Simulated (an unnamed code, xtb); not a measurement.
**C4H5F3Si: which of two isomers lies lower**

Structure X: `FC(F)(F)CC#C[SiH3]`, a singlet. Structure Y: `C#C[C@@H]([SiH3])C(F)(F)F`, a singlet. Both are isolated molecules in the gas phase, relaxed with B3LYP-D3(BJ)/def2-SVP.

Estimate E(Y) − E(X) at the level CCSD(T)/def2-SVP + ΔMP2/def2-TZVPP.

Calculated at CCSD(T)/def2-SVP + ΔMP2/def2-TZVPP: E(Y) − E(X) = +11.0 kcal/mol, so structure X lies lower.

Level by level:

```csv
level,geometry,E(Y) − E(X) (kcal/mol),departure from the last row (kcal/mol),"job, with rough time for the two"
GFN2-xTB,GFN2-xTB,+3.5,−7.5,optimisation
HF/STO-3G,GFN2-xTB,+14.4,+3.4,"single point, 2.6 s"
r2SCAN-D4/def2-SVP,GFN2-xTB,+11.5,+0.5,"single point, 12 s"
B3LYP-D3(BJ)/def2-SVP,B3LYP-D3(BJ)/def2-SVP,+10.5,−0.6,"optimisation, 4.1 min"
HF/def2-SVP,B3LYP-D3(BJ)/def2-SVP,+13.7,+2.6,part of the CCSD(T) run
MP2/def2-SVP,B3LYP-D3(BJ)/def2-SVP,+10.6,−0.5,part of the CCSD(T) run
CCSD(T)/def2-SVP,B3LYP-D3(BJ)/def2-SVP,+10.6,−0.5,single point
CCSD(T)/def2-SVP + ΔMP2/def2-TZVPP,B3LYP-D3(BJ)/def2-SVP,+11.0,,"single point, 4.4 min"
```

As drawn, both hold the same kinds of bond in the same numbers.

The levels shown agree on the order. The largest departure from CCSD(T)/def2-SVP + ΔMP2/def2-TZVPP is that of GFN2-xTB, 7.5 kcal/mol. The last row adds to CCSD(T) the change of the MP2 difference between the two basis sets, here +0.5 kcal/mol.

With thermal terms from frequencies at re-optimised GFN2-xTB minima (ideal gas, soft modes damped towards free rotors, one conformer each, 298.15 K, 1 atm): on the last row, ΔE + ΔZPE = +10.7, ΔH = +10.6, ΔG = +11.5 kcal/mol.

The correlated steps freeze 12 core orbitals. Mirror images aren't counted in ΔG. Codes used: unnamed code, xtb 6.7.1; the last row on 2 threads of Intel(R) Xeon(R) Processor @ 2.50GHz (Skylake/Cascade Lake) on a shared host.
